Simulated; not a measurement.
Es V, configuration [Rn] 5f9 (the NIST ground configuration). Calculated with a radial shooting solver on a logarithmic mesh with Libxc functionals: scalar-relativistic Kohn-Sham, AM05, spin-polarised, spherical densities, finite nucleus; open shells are filled with parallel spins first (spin-orbit coupling, left out, can overturn this in heavy ions); Fermi nuclear charge, rms radius 5.85 fm (estimated from 0.836 A^(1/3) + 0.57 fm).

Unscreened Slater integrals over Kohn-Sham orbitals (eV). They are taken over the spin-up orbitals.

integral    value
F0(5f,5f)  23.628
F2(5f,5f)  11.857
F4(5f,5f)  7.7841
F6(5f,5f)  5.7308
F0(5f,6p)  18.369
F2(5f,6p)  8.0283
G2(5f,6p)  4.9280
G4(5f,6p)  3.7168
F0(5f,6s)  21.103
G3(5f,6s)  6.4139
F0(6p,6p)  16.125
F2(6p,6p)  8.8730
F0(6p,6s)  17.556
G1(6p,6s)  10.859
F0(6s,6s)  19.685

Derived for the open shells (J is the average intra-shell exchange parameter used in DFT+U). 5f: F4/F2 = 0.657, F6/F2 = 0.483, J = (286 F2 + 195 F4 + 250 F6)/6435 = 0.9855 eV.

Time and hardware: the run behind this took 0.33 s of wall time on one thread (processor not recorded).
